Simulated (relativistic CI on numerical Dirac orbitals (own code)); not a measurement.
Radial Dirac CI calculation of Ta12+.

Command:

```sh
python run_levels.py task.json out
```

Input:

```
atom Ta  Z=73  charge=12  electrons=61
nucleus A=181  rms_radius_fm=5.3507
hamiltonian dirac-coulomb  breit=on  qed=off  c_scale=1
orbitals kli  potential=per-configuration
slater_scale 1
correlation none
mixing on
grid step=0.0125 r_max=15.5
scf mixing=0.9 start=green max_iterations=150 tolerance=0.0001 node_fill=0.05
configurations
  [Kr] 4d10 4f13 5s2
  [Kr] 4d10 4f12 5s2 5p
  [Kr] 4d10 4f13 5s 5p
  [Kr] 4d10 4f14 5s
  [Kr] 4d10 4f13 5p2
end
```

Output:

```
SCF 1: [Kr] 4d10 4f13 5s2
 iter      energy (Ha)   residual   last orbital (Ha)
    1    -15384.226957   5.88e+00    -18.77934
    2    -15458.074783   4.65e+00     -9.07473
    3    -15567.387771   1.14e+00    -11.68621
    4    -15569.894999   5.48e-01    -10.94731
    5    -15570.213797   4.87e-01    -10.91987
    6    -15571.275806   2.28e-02    -10.61748
    7    -15571.227594   4.68e-02    -10.62687
    8    -15571.277000   5.99e-03    -10.53239
    9    -15571.279964   4.12e-03    -10.52712
   10    -15571.279967   3.50e-03    -10.52463
   11    -15571.279878   1.22e-04    -10.51292
   12    -15571.279854   3.92e-05    -10.51300
SCF 2: [Kr] 4d10 4f12 5s2 5p
 iter      energy (Ha)   residual   last orbital (Ha)
    1    -15393.789815   5.74e+00    -16.19420
    2    -15474.472844   4.27e+00     -7.87606
    3    -15567.626186   1.01e+00     -9.82120
    4    -15569.946019   5.15e-01     -9.23867
    5    -15570.814086   5.81e-02     -8.68681
    6    -15570.829988   3.28e-02     -8.70407
    7    -15570.840982   1.81e-03     -8.73002
    8    -15570.840688   9.48e-05     -8.72832
SCF 3: [Kr] 4d10 4f13 5s 5p
 iter      energy (Ha)   residual   last orbital (Ha)
    1    -15382.898878   5.86e+00    -16.19420
    2    -15458.307406   4.62e+00     -7.70350
    3    -15566.076386   1.11e+00     -9.81223
    4    -15568.609725   6.20e-01     -9.20345
    5    -15569.845842   8.32e-02     -8.51165
    6    -15569.858103   7.09e-02     -8.51979
    7    -15569.896553   5.65e-03     -8.57472
    8    -15569.895745   1.69e-04     -8.57048
    9    -15569.895702   3.46e-05     -8.57038
SCF 4: [Kr] 4d10 4f14 5s
 iter      energy (Ha)   residual   last orbital (Ha)
    1    -15372.784752   5.99e+00    -18.77934
    2    -15442.386889   4.97e+00     -8.96410
    3    -15565.716286   1.21e+00    -11.70987
    4    -15568.424797   6.42e-01    -10.96261
    5    -15568.996930   5.39e-01    -10.89461
    6    -15570.216094   4.57e-02    -10.51167
    7    -15570.216482   4.46e-02    -10.47400
    8    -15570.216251   1.14e-02    -10.39246
    9    -15570.215992   8.56e-03    -10.38808
   10    -15570.215450   6.09e-04    -10.36810
   11    -15570.215409   9.55e-05    -10.36690
SCF 5: [Kr] 4d10 4f13 5p2
 iter      energy (Ha)   residual   last orbital (Ha)
    1    -15381.350183   5.87e+00    -16.19420
    2    -15455.995556   4.64e+00     -7.67233
    3    -15564.574766   1.12e+00     -9.82250
    4    -15567.021485   6.36e-01     -9.20812
    5    -15568.298293   8.31e-02     -8.48208
    6    -15568.332664   4.12e-02     -8.50874
    7    -15568.347833   4.41e-03     -8.54369
    8    -15568.347212   1.43e-04     -8.53973
    9    -15568.347210   1.88e-05     -8.54009
orbital energies (Ha): 4s -28.5619  4p1/2 -25.1061  4p3/2 -22.7944  4d3/2 -17.1043  4d5/2 -16.6750  4f5/2 -9.5136  4f7/2 -9.4325  5s -10.5130
configuration averages (Ha): Dirac-Coulomb, Breit, QED
  4f13 5s2                    -15571.279854   16.339716    0.000000
  4f12 5s2 5p                 -15570.840688   16.351437    0.000000
  4f13 5s 5p                  -15569.895702   16.340388    0.000000
  4f14 5s                     -15570.215409   16.329166    0.000000
  4f13 5p2                    -15568.347210   16.341064    0.000000
levels: no., configuration, term, J, E (cm-1), weight
   1 4f13 5s2               2F*  7/2              0.0  0.98
   2 4f12 5s2 5p            4G*  11/2          7189.2  0.69
   3 4f12 5s2 5p            2I*  13/2         12888.6  0.44
   4 4f13 5s2               2F*  5/2          15429.5  0.99
   5 4f12 5s2 5p            4D*  7/2          17598.8  0.32
   6 4f12 5s2 5p            2G*  9/2          20440.6  0.30
   7 4f12 5s2 5p            4I*  11/2         24982.1  0.58
   8 4f12 5s2 5p            4G*  9/2          25272.8  0.33
   9 4f12 5s2 5p            4G*  7/2          30772.5  0.39
  10 4f12 5s2 5p            4G*  5/2          33854.2  0.42
  11 4f12 5s2 5p            4I*  9/2          34325.9  0.36
  12 4f12 5s2 5p            2D*  3/2          36106.1  0.43
  13 4f12 5s2 5p            2F*  5/2          38163.6  0.30
  14 4f12 5s2 5p            4G*  7/2          40883.1  0.28
lowest total energy -15555.007625 Ha
end: converged
```

Against the reference input this run has: SCF mixing 0.9, SCF tolerance 0.0001, QED terms off. The reference run ends at -15543.898135 Ha with Breit and QED terms.

Levels that differ in their count of f electrons can be misplaced by tens of thousands of cm⁻¹.
